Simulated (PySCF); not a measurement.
These 5 structures share the formula C3H14Ge2OSi. Theory: PySCF, PBE0-D3(BJ)/def2-SVP geometry optimisation, gas phase. Energies are electronic, without zero-point or thermal terms, for one conformer each. No frequencies were run at this level. Point groups hold within 0.08 Å.

Question: Rank from lowest to highest electronic energy at this level (kJ/mol).
A. `[CH3:1][CH:2]([CH3:3])[O:4][Ge@H:5]([SiH3:6])[GeH3:7]` with C1–C2–O4–Ge5 66°, C2–O4–Ge5–Si6 159°
B. `[CH3:1][CH:2]([CH3:3])[O:4][SiH2:5][GeH2:6][GeH3:7]` with C1–C2–O4–Si5 78°, C2–O4–Si5–Ge6 178°, O4–Si5–Ge6–Ge7 24°
C. `[CH3:1][Si:2]([CH3:3])([CH3:4])[O:5][GeH2:6][GeH3:7]` with Si2–O5–Ge6–Ge7 47°
D. `[CH3:1][GeH:2]([CH3:3])[O:4][GeH2:5][CH2:6][SiH3:7]` with C1–Ge2–O4–Ge5 85°, Ge2–O4–Ge5–C6 89°, O4–Ge5–C6–Si7 28°
E. `[CH3:1][CH:2]([CH3:3])[O:4][GeH2:5][GeH2:6][SiH3:7]` with C1–C2–O4–Ge5 82°, C2–O4–Ge5–Ge6 174°, O4–Ge5–Ge6–Si7 2°

Answer: C (0.0), D (125.2), B (153.3), E (204.2), A (212.0).

As drawn, the lowest has an Si–O bond and an Si–C bond, which the highest lacks. Neighbours about 10 kJ/mol apart or less (CC(C)[O][GeH2][GeH2][SiH3] and CC(C)[O][Ge@H]([SiH3])[GeH3]) can change places with a better method, another conformer or zero-point energy.

| SMILES | E (Eh) | E rel (kJ/mol) | dipole (D) | point group | A, B, C (MHz) |
| --- | --- | --- | --- | --- | --- |
| C[Si](C)(C)[O][GeH2][GeH3] | -4639.94795 | 0.0 | 0.74 | C1 | 1475, 552.1, 465.7 |
| [CH3][GeH]([CH3])[O][GeH2][CH2][SiH3] | -4639.90027 | 125.2 | 2.12 | C1 | 1492, 604.1, 496.9 |
| CC(C)O[SiH2][GeH2][GeH3] | -4639.88957 | 153.3 | 1.46 | C1 | 1236, 538.7, 411.9 |
| CC(C)[O][GeH2][GeH2][SiH3] | -4639.87017 | 204.2 | 1.10 | C1 | 1396, 601.5, 453.3 |
| CC(C)[O][Ge@H]([SiH3])[GeH3] | -4639.86719 | 212.0 | 0.87 | C1 | 966.9, 764.9, 493.3 |

Question: How do the relative energies change in single points at B97-2/pcSseg-1 (no added dispersion term) on the same geometries?

Answer: 
```tsv
SMILES	PBE0-D3(BJ)/def2-SVP (kJ/mol)	B97-2/pcSseg-1 (kJ/mol)	shift
C[Si](C)(C)[O][GeH2][GeH3]	0.0	0.0	0.0
[CH3][GeH]([CH3])[O][GeH2][CH2][SiH3]	125.2	122.2	-3.0
CC(C)O[SiH2][GeH2][GeH3]	153.3	159.4	+6.1
CC(C)[O][GeH2][GeH2][SiH3]	204.2	209.4	+5.2
CC(C)[O][Ge@H]([SiH3])[GeH3]	212.0	214.8	+2.8
```

Each column counts from its own lowest isomer. The order is unchanged; the largest shift is 6.1 kJ/mol.

Wall times with 21 atoms in the input: B97-2/pcSseg-1 NMR shielding (5 runs), 46 to 56 s each; PBE0-D3(BJ)/def2-SVP geometry optimisation (5 runs), 4.2 to 13 min each. They ran on one thread of Arm Neoverse V1 or Arm Neoverse V2. The times give a sense of scale, and aren't a controlled comparison. The hosts were shared with other jobs.
